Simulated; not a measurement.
Values are calculated unless marked as measured or tabulated.
Ionisation of Pa, [Rn] 5f2 6d1 7s2, to Pa+, [Rn] 5f2 7s2, under several functionals. Scalar-relativistic Kohn-Sham, spin-polarised, spherical densities, finite nucleus; open shells are filled with parallel spins first (spin-orbit coupling, left out, can overturn this in heavy ions); a radial shooting solver on a logarithmic mesh with Libxc functionals.

| functional | E(Pa) (hartree) | Exc (hartree) | IE (eV) | -e(HOMO) (eV) | <r> HOMO (bohr) | IE error (eV) |
|---|---|---|---|---|---|---|
| OLYP | -27199.4795 | -471.6711 | 5.429 | 2.477 | 3.226 | -0.461 |
| LDA (Slater exchange, VWN5 correlation) | -27177.0616 | -449.0614 | 5.801 | 2.794 | 3.252 | -0.089 |
| BP86 | -27193.3493 | -465.2227 | 5.787 | 2.801 | 3.255 | -0.103 |
| PW91 | -27192.8391 | -464.7216 | 5.705 | 2.728 | 3.259 | -0.185 |
| HCTH/407 | -27204.8346 | -477.2289 | 5.783 | 2.841 | 3.219 | -0.107 |

NIST Atomic Spectra Database: 5.9 eV (semi-empirical). Closest: LDA (Slater exchange, VWN5 correlation). The Delta-SCF values span 0.37 eV, the total energies 27.77 hartree. The highest occupied level is 6d. Open shells are spherical and high-spin; term and fine-structure splittings are not resolved. Spin-orbit splitting is averaged out at the scalar-relativistic level.

Timing: 10 timed runs behind this needed 0.24 to 0.31 s of wall time each (median 0.26 s), on one thread (processor not recorded).
